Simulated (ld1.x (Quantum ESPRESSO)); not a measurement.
# Pseudopotential generation for lawrencium (Lr): PAW, LDA (PZ), scalar-relativistic.

lawrencium (Lr), PAW, made with ld1.x (Quantum ESPRESSO) 7.5 (LDA (PZ), scalar-relativistic). Core [Xe] 4f14 5d10 6s2, reference 5f13 6p6 6d1 7s2 7p1. Waves: 7s (bound): rcut 2.60, rcutus 2.95 bohr; 7s channel at -0.15 Ry: rcut 2.60, rcutus 2.95 bohr; 6p (bound): rcut 1.90, rcutus 2.20 bohr; 7p (bound): rcut 1.90, rcutus 2.20 bohr; 6d (bound): rcut 2.55, rcutus 3.40 bohr; 6d channel at 0.1 Ry: rcut 2.55, rcutus 3.40 bohr; 5f (bound): rcut 1.10, rcutus 1.35 bohr; 5f channel at 0.15 Ry: rcut 1.10, rcutus 1.35 bohr. Local part: all-electron potential smoothed inside 2.95 bohr (lloc = -1). Core correction: a·sin(br)/r model core, default radius (ld1.x builds one for every PAW set, though the input has nlcc=.false.). Augmentation charge: BESSEL, radius 1.00 bohr.

All-electron outer shells of the reference configuration (LDA (PZ), scalar-relativistic, ld1.x):

| shell | level (eV) | outermost node (bohr) | outermost maximum (bohr) |
| --- | --- | --- | --- |
| 5d | -166.81 | 0.36 | 0.64 |
| 6s | -78.36 | 0.62 | 1.07 |
| 6p | -35.81 | 0.72 | 1.30 |
| 5f | -19.67 | 0.35 | 0.76 |
| 7s | -7.46 | 1.38 | 2.69 |
| 6d | -4.40 | 0.85 | 1.92 |
| 7p | -2.14 | 1.79 | 4.02 |

Task: Does this generation succeed?

Result: No. ld1.x (Quantum ESPRESSO) 7.5 stopped with "compute_chi: n is too large": near the origin the numerical χ = (ε − T − V_loc)φ did not join its small-r series within 0.05 bohr.

Time and hardware: the run behind this lasted 0.14 s of wall time on one thread (processor not recorded).
